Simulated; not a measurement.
The gradient vanishes at this geometry of [SeH2(CH3)]+ (point group Cs).

```xyz
7

Se    -1.0188     0.0000    -0.0065
H     -1.8012     0.0000     1.2334
H     -1.8408     0.0000    -1.2215
C      0.9496     0.0000    -0.0192
H      1.1966     0.0000     1.0502
H      1.2574    -0.9227    -0.5182
H      1.2574     0.9227    -0.5182
```
Charge +1, spin multiplicity 1.

### Question
Minimum or saddle, according to PBE/def2-TZVP, restricted?

### Answer
First-order saddle, 897i cm⁻¹. Harmonic wavenumbers (cm⁻¹): 897i, 51, 465, 518, 939, 946, 968, 1280, 1378, 1400, 2390, 2441 (the lowest ones). The lowest imaginary mode moves mainly H2, H3. Stepping along it and relaxing lowers the energy by 144.0 kJ/mol: the bonds are kept, in a shape that is pyramidal, angles summing to 286° (that point against this one: sorted bond angles differing by up to 27°; H–C–Se–H torsions 46/75/167° against 0/62/118/180°), and the point group is then Cs (minimum).
